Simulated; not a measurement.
Results of a calculation; reference values are marked as such.
Cd3+, configuration [Ar] 3d10 4s1.75 4p6 4d9.25 (fractional occupations, a model configuration).

Code: a radial shooting solver on a logarithmic mesh with Libxc functionals. Model: scalar-relativistic Kohn-Sham, PBE, spin-polarised, spherical densities, point nucleus; open shells are filled with parallel spins first (spin-orbit coupling, left out, can overturn this in heavy ions).

Energy parts (hartree):
part                        energy
total                  -5591.41578
kinetic                 5818.44807
electron-nucleus      -13459.82347
Hartree                 2203.17098
exchange-correlation    -153.21137

Orbitals (lengths in bohr, moments of r in powers of bohr):
| orbital | occ. | eigenvalue (hartree) | <r^4> | <r> |
|---|---|---|---|---|
| 1s up | 1 | -976.1830 | 4.064e-06 | 0.03040 |
| 1s down | 1 | -976.1801 | 4.064e-06 | 0.03040 |
| 2s up | 1 | -146.0869 | 0.0007173 | 0.1317 |
| 2s down | 1 | -146.0785 | 0.0007172 | 0.1317 |
| 2p up | 3 | -131.2203 | 0.0005148 | 0.1149 |
| 2p down | 3 | -131.2134 | 0.0005148 | 0.1149 |
| 3s up | 1 | -28.33325 | 0.03298 | 0.3583 |
| 3s down | 1 | -28.32721 | 0.03296 | 0.3583 |
| 3p up | 3 | -23.45690 | 0.03515 | 0.3570 |
| 3p down | 3 | -23.45027 | 0.03512 | 0.3570 |
| 3d up | 5 | -15.82743 | 0.03309 | 0.3347 |
| 3d down | 5 | -15.81874 | 0.03304 | 0.3346 |
| 4s up | 1 | -5.23270 | 1.119 | 0.8749 |
| 4s down | 0.75 | -5.19790 | 1.122 | 0.8751 |
| 4p up | 3 | -3.79104 | 1.656 | 0.9506 |
| 4p down | 3 | -3.75706 | 1.666 | 0.9514 |
| 4d up | 5 | -1.71014 | 5.039 | 1.191 |
| 4d down | 4.25 | -1.68054 | 5.171 | 1.196 |
| 5s up | 0 | -1.19316 | 48.30 | 2.267 |
| 5s down | 0 | -1.18257 | 49.24 | 2.278 |
| 5p up | 0 | -0.89489 | 91.00 | 2.649 |
| 5p down | 0 | -0.88721 | 92.96 | 2.664 |

The highest occupied level is 4d down at -45.730 eV. The density falls to 0.001 e/bohr^3 at r = 3.03 bohr.

Time and hardware: the run behind this needed 0.2 s (wall time) on one thread (processor not recorded).
